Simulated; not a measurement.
Values are calculated unless marked as measured or tabulated.
Fm XVI, 85 electrons, occupied as [Hg] 5f5.

Code: a radial shooting solver on a logarithmic mesh with Libxc functionals. Model: Dirac Kohn-Sham, exchange-only PBE, spin-unpolarised, spherical densities, finite nucleus; open shells fill j = l - 1/2 first; Fermi nuclear charge, rms radius 5.89 fm (estimated from 0.836 A^(1/3) + 0.57 fm).

Energy parts (eV):
part                   energy
total              -947206.43
kinetic            1219750.62
electron-nucleus  -2476010.26
Hartree             323847.45
exchange            -14794.25

Orbitals (lengths in bohr, moments of r in powers of bohr; r(max) is where P^2 peaks):
[
 {"orbital": "1s1/2", "occ.": "2", "eigenvalue (eV)": "-142430.5", "<r>": "0.01201", "<1/r>": "143.4", "r(max)": "0.006922"},
 {"orbital": "2s1/2", "occ.": "2", "eigenvalue (eV)": "-27717.66", "<r>": "0.04948", "<1/r>": "37.02", "r(max)": "0.04254"},
 {"orbital": "2p1/2", "occ.": "2", "eigenvalue (eV)": "-26857.94", "<r>": "0.03950", "<1/r>": "37.10", "r(max)": "0.02952"},
 {"orbital": "2p3/2", "occ.": "4", "eigenvalue (eV)": "-21011.58", "<r>": "0.05089", "<1/r>": "25.12", "r(max)": "0.03955"},
 {"orbital": "3s1/2", "occ.": "2", "eigenvalue (eV)": "-7392.580", "<r>": "0.1294", "<1/r>": "13.32", "r(max)": "0.1207"},
 {"orbital": "3p1/2", "occ.": "2", "eigenvalue (eV)": "-6989.692", "<r>": "0.1208", "<1/r>": "13.26", "r(max)": "0.1110"},
 {"orbital": "3p3/2", "occ.": "4", "eigenvalue (eV)": "-5613.312", "<r>": "0.1412", "<1/r>": "10.07", "r(max)": "0.1307"},
 {"orbital": "3d3/2", "occ.": "4", "eigenvalue (eV)": "-4977.980", "<r>": "0.1211", "<1/r>": "9.978", "r(max)": "0.09983"},
 {"orbital": "3d5/2", "occ.": "6", "eigenvalue (eV)": "-4713.496", "<r>": "0.1270", "<1/r>": "9.397", "r(max)": "0.1049"},
 {"orbital": "4s1/2", "occ.": "2", "eigenvalue (eV)": "-2180.667", "<r>": "0.2790", "<1/r>": "5.722", "r(max)": "0.2675"},
 {"orbital": "4p1/2", "occ.": "2", "eigenvalue (eV)": "-1992.448", "<r>": "0.2758", "<1/r>": "5.619", "r(max)": "0.2625"},
 {"orbital": "4p3/2", "occ.": "4", "eigenvalue (eV)": "-1618.064", "<r>": "0.3144", "<1/r>": "4.529", "r(max)": "0.2997"},
 {"orbital": "4d3/2", "occ.": "4", "eigenvalue (eV)": "-1320.529", "<r>": "0.3080", "<1/r>": "4.358", "r(max)": "0.2862"},
 {"orbital": "4d5/2", "occ.": "6", "eigenvalue (eV)": "-1253.975", "<r>": "0.3190", "<1/r>": "4.153", "r(max)": "0.2964"},
 {"orbital": "4f5/2", "occ.": "6", "eigenvalue (eV)": "-862.2499", "<r>": "0.3014", "<1/r>": "3.917", "r(max)": "0.2471"},
 {"orbital": "4f7/2", "occ.": "8", "eigenvalue (eV)": "-843.7136", "<r>": "0.3066", "<1/r>": "3.841", "r(max)": "0.2515"},
 {"orbital": "5s1/2", "occ.": "2", "eigenvalue (eV)": "-715.7221", "<r>": "0.5632", "<1/r>": "2.619", "r(max)": "0.5426"},
 {"orbital": "5p1/2", "occ.": "2", "eigenvalue (eV)": "-637.1528", "<r>": "0.5783", "<1/r>": "2.514", "r(max)": "0.5528"},
 {"orbital": "5p3/2", "occ.": "4", "eigenvalue (eV)": "-537.3773", "<r>": "0.6537", "<1/r>": "2.108", "r(max)": "0.6248"},
 {"orbital": "5d3/2", "occ.": "4", "eigenvalue (eV)": "-420.3519", "<r>": "0.7017", "<1/r>": "1.916", "r(max)": "0.6569"},
 {"orbital": "5d5/2", "occ.": "6", "eigenvalue (eV)": "-404.7730", "<r>": "0.7243", "<1/r>": "1.840", "r(max)": "0.6783"},
 {"orbital": "5f5/2", "occ.": "5", "eigenvalue (eV)": "-268.7593", "<r>": "0.8471", "<1/r>": "1.517", "r(max)": "0.7577"},
 {"orbital": "5f7/2", "occ.": "0", "eigenvalue (eV)": "-265.6046", "<r>": "0.8587", "<1/r>": "1.493", "r(max)": "0.7688"},
 {"orbital": "6s1/2", "occ.": "2", "eigenvalue (eV)": "-305.5080", "<r>": "1.090", "<1/r>": "1.273", "r(max)": "1.061"}
]

The highest occupied level is 5f5/2 at -268.76 eV. The electron density at the nucleus is 1.218e+07 e/bohr^3.

The run behind this took 0.18 s on one thread (processor not recorded).
